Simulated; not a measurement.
Fm II, configuration [Rn] 5f12 7s1.

Method: Dirac Kohn-Sham, PBE, spin-unpolarised, spherical densities, finite nucleus; open shells fill j = l - 1/2 first; Fermi nuclear charge, rms radius 5.89 fm (estimated from 0.836 A^(1/3) + 0.57 fm); computed with a radial shooting solver on a logarithmic mesh with Libxc functionals.

Energy parts (eV):
part                       energy
total                  -949159.55
kinetic                1221540.07
electron-nucleus      -2504743.65
Hartree                 349303.21
exchange-correlation    -15259.18

Orbitals (lengths in bohr, moments of r in powers of bohr; r(max) is where P^2 peaks):
orbital,occ.,eigenvalue (eV),r(max),<r>,<r^2>
1s1/2,2,-142143.4,0.006922,0.01201,0.0002052
2s1/2,2,-27432.05,0.04254,0.04948,0.002977
2p1/2,2,-26572.13,0.02952,0.03950,0.002004
2p3/2,4,-20725.95,0.03955,0.05089,0.003160
3s1/2,2,-7107.177,0.1207,0.1294,0.01934
3p1/2,2,-6704.162,0.1110,0.1208,0.01719
3p3/2,4,-5327.997,0.1307,0.1412,0.02321
3d3/2,4,-4692.516,0.09983,0.1211,0.01722
3d5/2,6,-4428.071,0.1049,0.1270,0.01880
4s1/2,2,-1898.454,0.2676,0.2792,0.08818
4p1/2,2,-1710.105,0.2626,0.2760,0.08689
4p3/2,4,-1336.549,0.2998,0.3147,0.1125
4d3/2,4,-1038.828,0.2864,0.3084,0.1096
4d5/2,6,-972.4976,0.2967,0.3195,0.1173
4f5/2,6,-580.1792,0.2476,0.3022,0.1062
4f7/2,8,-561.7575,0.2520,0.3075,0.1098
5s1/2,2,-439.9049,0.5444,0.5677,0.3605
5p1/2,2,-361.9269,0.5552,0.5844,0.3838
5p3/2,4,-265.2763,0.6292,0.6659,0.4980
5d3/2,4,-151.0410,0.6659,0.7283,0.6026
5d5/2,6,-136.7554,0.6891,0.7562,0.6499
6s1/2,2,-66.1982,1.144,1.257,1.768
6p1/2,2,-43.1040,1.239,1.403,2.219
6p3/2,4,-28.4995,1.462,1.690,3.232
5f5/2,6,-12.6509,0.8179,1.100,1.504
5f7/2,6,-10.6952,0.8358,1.146,1.654
7s1/2,1,-9.5564,3.029,3.503,13.81

The highest occupied level is 7s1/2 at -9.556 eV. The density falls to 0.001 e/bohr^3 at r = 4.36 bohr. Summed over all electrons, <r^2> = 67.28 bohr^2, which gives a Langevin (diamagnetic) susceptibility term of -53.3 x 10^-6 cm^3/mol. The electron density at the nucleus is 1.218e+07 e/bohr^3.

Timing: the run behind this needed 0.2 s on one thread (processor not recorded).
